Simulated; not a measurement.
Values are calculated unless marked as measured or tabulated.
Rg, configuration [Rn] 5f14 6d10 7s1 (a chosen configuration; the ground configuration is not known).

Level of theory: non-relativistic Kohn-Sham, PBE, spin-polarised, spherical densities, point nucleus; open shells are filled with parallel spins first (spin-orbit coupling, left out, can overturn this in heavy ions); relativity is left out, which matters for an element this heavy (a radial shooting solver on a logarithmic mesh with Libxc functionals).

Energy parts (eV):
part                       energy
total                 -1090675.16
kinetic                1090494.56
electron-nucleus      -2585986.17
Hartree                 420931.00
exchange-correlation    -16114.56

Orbitals (lengths in bohr, moments of r in powers of bohr; r(90%) holds 90 % of the orbital's charge):
[
 {"orbital": "1s up", "occ.": "1", "eigenvalue (eV)": "-148347.8", "r(90%)": "0.0242", "<r>": "0.01361", "<r^2>": "0.0002472"},
 {"orbital": "1s down", "occ.": "1", "eigenvalue (eV)": "-148347.8", "r(90%)": "0.0242", "<r>": "0.01361", "<r^2>": "0.0002472"},
 {"orbital": "2s up", "occ.": "1", "eigenvalue (eV)": "-26730.26", "r(90%)": "0.0865", "<r>": "0.05656", "<r^2>": "0.003744"},
 {"orbital": "2s down", "occ.": "1", "eigenvalue (eV)": "-26730.26", "r(90%)": "0.0865", "<r>": "0.05656", "<r^2>": "0.003744"},
 {"orbital": "2p up", "occ.": "3", "eigenvalue (eV)": "-26021.35", "r(90%)": "0.0766", "<r>": "0.04759", "<r^2>": "0.002735"},
 {"orbital": "2p down", "occ.": "3", "eigenvalue (eV)": "-26021.35", "r(90%)": "0.0766", "<r>": "0.04759", "<r^2>": "0.002735"},
 {"orbital": "3s up", "occ.": "1", "eigenvalue (eV)": "-7173.838", "r(90%)": "0.202", "<r>": "0.1388", "<r^2>": "0.02193"},
 {"orbital": "3s down", "occ.": "1", "eigenvalue (eV)": "-7173.836", "r(90%)": "0.202", "<r>": "0.1388", "<r^2>": "0.02193"},
 {"orbital": "3p up", "occ.": "3", "eigenvalue (eV)": "-6812.331", "r(90%)": "0.194", "<r>": "0.1311", "<r^2>": "0.01982"},
 {"orbital": "3p down", "occ.": "3", "eigenvalue (eV)": "-6812.329", "r(90%)": "0.194", "<r>": "0.1311", "<r^2>": "0.01982"},
 {"orbital": "3d up", "occ.": "5", "eigenvalue (eV)": "-6136.390", "r(90%)": "0.173", "<r>": "0.1127", "<r^2>": "0.01475"},
 {"orbital": "3d down", "occ.": "5", "eigenvalue (eV)": "-6136.390", "r(90%)": "0.173", "<r>": "0.1127", "<r^2>": "0.01475"},
 {"orbital": "4s up", "occ.": "1", "eigenvalue (eV)": "-2006.754", "r(90%)": "0.406", "<r>": "0.2868", "<r^2>": "0.09240"},
 {"orbital": "4s down", "occ.": "1", "eigenvalue (eV)": "-2006.750", "r(90%)": "0.406", "<r>": "0.2868", "<r^2>": "0.09240"},
 {"orbital": "4p up", "occ.": "3", "eigenvalue (eV)": "-1828.899", "r(90%)": "0.406", "<r>": "0.2837", "<r^2>": "0.09104"},
 {"orbital": "4p down", "occ.": "3", "eigenvalue (eV)": "-1828.896", "r(90%)": "0.406", "<r>": "0.2837", "<r^2>": "0.09104"},
 {"orbital": "4d up", "occ.": "5", "eigenvalue (eV)": "-1494.474", "r(90%)": "0.403", "<r>": "0.2749", "<r^2>": "0.08649"},
 {"orbital": "4d down", "occ.": "5", "eigenvalue (eV)": "-1494.471", "r(90%)": "0.403", "<r>": "0.2749", "<r^2>": "0.08649"},
 {"orbital": "4f up", "occ.": "7", "eigenvalue (eV)": "-1023.190", "r(90%)": "0.383", "<r>": "0.2534", "<r^2>": "0.07375"},
 {"orbital": "4f down", "occ.": "7", "eigenvalue (eV)": "-1023.188", "r(90%)": "0.383", "<r>": "0.2534", "<r^2>": "0.07375"},
 {"orbital": "5s up", "occ.": "1", "eigenvalue (eV)": "-480.6186", "r(90%)": "0.787", "<r>": "0.5619", "<r^2>": "0.3521"},
 {"orbital": "5s down", "occ.": "1", "eigenvalue (eV)": "-480.6137", "r(90%)": "0.787", "<r>": "0.5619", "<r^2>": "0.3521"},
 {"orbital": "5p up", "occ.": "3", "eigenvalue (eV)": "-403.1074", "r(90%)": "0.812", "<r>": "0.5754", "<r^2>": "0.3707"},
 {"orbital": "5p down", "occ.": "3", "eigenvalue (eV)": "-403.1018", "r(90%)": "0.812", "<r>": "0.5754", "<r^2>": "0.3707"},
 {"orbital": "5d up", "occ.": "5", "eigenvalue (eV)": "-262.3376", "r(90%)": "0.873", "<r>": "0.6080", "<r^2>": "0.4179"},
 {"orbital": "5d down", "occ.": "5", "eigenvalue (eV)": "-262.3306", "r(90%)": "0.873", "<r>": "0.6080", "<r^2>": "0.4179"},
 {"orbital": "5f up", "occ.": "7", "eigenvalue (eV)": "-82.9418", "r(90%)": "1.05", "<r>": "0.6984", "<r^2>": "0.5654"},
 {"orbital": "5f down", "occ.": "7", "eigenvalue (eV)": "-82.9329", "r(90%)": "1.05", "<r>": "0.6984", "<r^2>": "0.5654"},
 {"orbital": "6s up", "occ.": "1", "eigenvalue (eV)": "-71.4841", "r(90%)": "1.68", "<r>": "1.192", "<r^2>": "1.583"},
 {"orbital": "6s down", "occ.": "1", "eigenvalue (eV)": "-71.4810", "r(90%)": "1.68", "<r>": "1.192", "<r^2>": "1.582"},
 {"orbital": "6p up", "occ.": "3", "eigenvalue (eV)": "-46.4745", "r(90%)": "1.86", "<r>": "1.301", "<r^2>": "1.900"},
 {"orbital": "6p down", "occ.": "3", "eigenvalue (eV)": "-46.4571", "r(90%)": "1.86", "<r>": "1.300", "<r^2>": "1.895"},
 {"orbital": "6d up", "occ.": "5", "eigenvalue (eV)": "-8.6642", "r(90%)": "2.74", "<r>": "1.787", "<r^2>": "3.753"},
 {"orbital": "6d down", "occ.": "5", "eigenvalue (eV)": "-8.4882", "r(90%)": "2.70", "<r>": "1.768", "<r^2>": "3.661"},
 {"orbital": "7s up", "occ.": "1", "eigenvalue (eV)": "-4.0090", "r(90%)": "5.51", "<r>": "3.661", "<r^2>": "15.41"},
 {"orbital": "7s down", "occ.": "0", "eigenvalue (eV)": "-3.3560", "r(90%)": "5.45", "<r>": "3.634", "<r^2>": "15.17"}
]

The highest occupied level is 7s up at -4.009 eV. Spin moment in Bohr magnetons: 1. The spin density at the nucleus is 15.70 e/bohr^3 (1s 0.03, 2s 0.01, 3s 0.01, 4s 0.00, 5s -0.01, 6s -0.04, 7s 15.70). The density falls to 0.001 e/bohr^3 at r = 4.55 bohr. Summed over all electrons, <r^2> = 85.01 bohr^2, which gives a Langevin (diamagnetic) susceptibility term of -67.3 x 10^-6 cm^3/mol.

The calculation behind this took 0.4 s on one thread (processor not recorded).
